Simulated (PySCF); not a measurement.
Geometry:
```
atom   x (Å)   y (Å)   z (Å)
 Al1   1.245   0.015   0.871
  C2   0.968  -0.027   2.805
  H3  -0.091   0.106   3.081
  H4   1.543   0.759   3.322
  H5   1.295  -0.991   3.231
  C6   2.996   0.040   0.008
  H7   2.929  -0.073  -1.087
  H8   3.643  -0.773   0.379
  H9   3.532   0.984   0.205
 O10   0.166   1.347   0.111
 C11  -0.874   1.240  -0.608
 C12  -1.510   2.521  -1.040
 C13  -1.421   0.000  -0.994
 C14  -0.835  -1.202  -0.609
 C15  -1.505  -2.502  -1.080
 F16  -1.527  -2.553  -2.413
 F17  -2.768  -2.545  -0.652
 F18  -0.870  -3.565  -0.627
 O19   0.199  -1.352   0.097
 H20  -0.783   3.092  -1.638
 H21  -1.733   3.127  -0.149
 H22  -2.424   2.366  -1.624
 H23  -2.319  -0.023  -1.609
```

Geometry: PBE0-D3(BJ)/def2-SVP; GIAO absolute shieldings from PySCF 2.14, gas phase, non-relativistic, averaged over equivalent atoms.

At PBE/pcSseg-1 (pcSseg-2 on Al) (297 basis functions):
| atoms | σ (ppm) |
| --- | --- |
| Al1 | 392.3 |
| C11 | -17.5 |
| C14 | 2.3 |
| C15 | 51.5 |
| C13 | 77.0 |
| C12 | 150.8 |
| C2/C6 | 192.7 |
| H23 | 25.47 |
| H20/H21/H22 | 29.07 |
| H3/H4/H5/H7/H8/H9 | 31.85 |
| O10 | -12.2 |
| O19 | 26.3 |
| F16/F17/F18 | 248.6 |

Problem. Predict the values at B3LYP/pcSseg-1 (pcSseg-2 on Al) on the same geometry.

Solution. 
```tsv
atoms	σ at B3LYP/pcSseg-1 (pcSseg-2 on Al)	change
Al1	400.1	+7.8
C11	-26.1	-8.6
C14	-4.5	-6.8
C15	53.6	+2.1
C13	76.7	-0.3
C12	150.1	-0.7
C2/C6	192.0	-0.7
H23	25.73	+0.26
H20/H21/H22	29.20	+0.13
H3/H4/H5/H7/H8/H9	32.06	+0.21
O10	-7.5	+4.7
O19	29.7	+3.4
F16/F17/F18	260.9	+12.3
```

The largest change is at F16/F17/F18 (fluorine bonded to C). Cost: 297 basis functions. The order of the carbon signals is the same at both levels.

The averaged F atoms aren't alike in the static structure (σ from 240 to 265 ppm); the average presumes fast exchange among these sites.

Wall time of the runs with 23 atoms in the input: B3LYP/pcSseg-1 Al:pcSseg-2 NMR shielding, 48 s; PBE/pcSseg-1 Al:pcSseg-2 NMR shielding, 57 s. They ran on 2 threads of Intel Xeon Platinum 8488C. The times give a sense of scale, and aren't a controlled comparison. The hosts were shared with other jobs, which can slow a run.
